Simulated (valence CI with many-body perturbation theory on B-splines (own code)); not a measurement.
**Rg72+: key properties**

Level of theory: valence CI with perturbative core correlation (CI+MBPT): three valence electrons over a frozen Dirac-Fock core [Kr], radial functions for each j: 7 s, 7 p, 8 d, 6 f, 4 g, 1 h, with the one-electron correlation potential Σ1, the two-electron term Σ2, the three-electron term Σ3, Breit, model QED; selected CI, second order for the rest, scaled by the run's own slope (own B-spline code, finite nucleus).

The last digits are not significant, and no measured levels were compared; by estimate large intervals hold to a few tenths of a per cent, small ones and those within an open d or f shell to about a per cent. The list stops below the first excitations out of the core. Only levels of the ground parity were solved; by the run's estimate the other parity begins above the list, which can be wrong where configurations are misplaced. The start configuration was taken from a lighter ion of the sequence.

Levels are named by their leading jj configuration (3d3/2^4 stands for four electrons in 3d with j = 3/2), which in mixed levels can hold well under half, so a name can repeat and another be missing.

Rates and lifetimes use the calculated energies. Strong lines usually hold to 10 to 20 %, long lifetimes can be off by a factor of two.

What is the ground level?

(4d3/2^3) J=3/2, composition 44 % 4d³ ²D + 37 % 4d³ ⁴F + 13 % 4d³ ²P, g = 0.765.

How well does LS coupling describe the low levels?

Among the lowest 7 levels the leading LS term, summed over configurations, holds 53 % on average. For single configurations the figures are 53 % in LS and 100 % in jj coupling. Terms mix most in the J = 3/2 level at 1215200 cm⁻¹, where the leading one holds 38 %.

What is the ionisation energy?

5542.6 eV.

Run time: the run behind this needed 40 s of wall time on one thread of Arm Neoverse V1. The host was shared with other jobs, which can slow a run.
